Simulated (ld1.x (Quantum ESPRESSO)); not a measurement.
## uranium: RRKJ pseudisation with LDA (PZ), scalar-relativistic reference atom.

U, norm-conserving RRKJ (Kleinman–Bylander form), made with ld1.x (Quantum ESPRESSO) 7.5 (LDA (PZ), scalar-relativistic). Core [Xe] 4f14 5d10, reference 5f3 6s2 6p6 6d1 7s1 7p0 (charge +1). Waves: 6p (bound): rc 2.20 bohr; 6d (bound): rc 3.25 bohr; 5f (bound): rc 1.55 bohr; 6s (bound): rc 2.00 bohr. Local part: the s channel. Core correction: none.

Occupied shells without a wave of their own: 7s. They enter only through the test configuration that unscreens the potential.

All-electron outer shells of the reference configuration (LDA (PZ), scalar-relativistic, ld1.x):

| shell | level (eV) | outermost node (bohr) | outermost maximum (bohr) |
| --- | --- | --- | --- |
| 5p | -213.30 | 0.41 | 0.71 |
| 5d | -105.13 | 0.43 | 0.80 |
| 6s | -54.23 | 0.78 | 1.35 |
| 6p | -29.50 | 0.89 | 1.61 |
| 5f | -9.59 | 0.44 | 1.07 |
| 7s | -9.57 | 1.74 | 3.33 |
| 6d | -8.10 | 1.07 | 2.35 |
| 7p | -5.49 | 2.18 | 4.39 |

Problem. Does the generator finish with these settings?

Solution. Yes, a potential is produced.

Problem. Estimate the cutoffs (Ry, on a coarse ladder) from which the occupation-weighted sum of valence levels, in a spherical-Bessel basis at the reference potential, stays within 10 and 1 mRy of its value at 400 Ry.

Solution. 80 Ry and 90 Ry.

Problem. Does the potential have ghost states?

Solution. No extra level below or beside the all-electron valence levels (p, d, f, s tested).

Problem. Which valence shell sets the plane-wave cutoff?

Solution. 5f: its level needs 90 Ry to come within 1 mRy, against 45 Ry for 6s.

No test is counted, since the test run did not reproduce the reference configuration.

Cost: the run behind this took 4.2 s on one thread (processor not recorded).
